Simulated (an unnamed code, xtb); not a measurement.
One start, two levels: [VOF2]+, start shape: pyramidal, angles summing to 284°.

```xyz
4

V      0.2468     0.5460     0.5357
O     -0.1570     1.0819    -1.2809
F     -1.4839    -0.5528     0.7695
F      1.3941    -1.0750    -0.0243
```
Charge +1, spin multiplicity 1.

With GFN2-xTB as run in xtb the first stationary point (minimum) lies 88.5 kcal/mol below the start; the intended bonds are there, in a shape that is pyramidal, angles summing to 318°; point group Cs.

Problem. What does PBE0-D3(BJ)/def2-TZVP, restricted in the unnamed code give from the same start?

Solution. The same connectivity: the first stationary point (minimum) lies 159.8 kcal/mol below the start; the intended bonds are there, in a shape that is pyramidal, angles summing to 333°; point group Cs.
Distances (Å): V1–O2 1.513, V1–F3 1.667, V1–F4 1.667; angles (°): O2–V1–F3 108.4, O2–V1–F4 108.4, F3–V1–F4 116.4.  Bonds are judged by distance (1.2 times the sum of covalent radii, 1.32 for bridging hydrogen, 1.5 where pieces are held stiffly; atoms across a flat four-ring of two O, N, S or halogen bridges, and doubly bridged s-block atoms, are not joined).
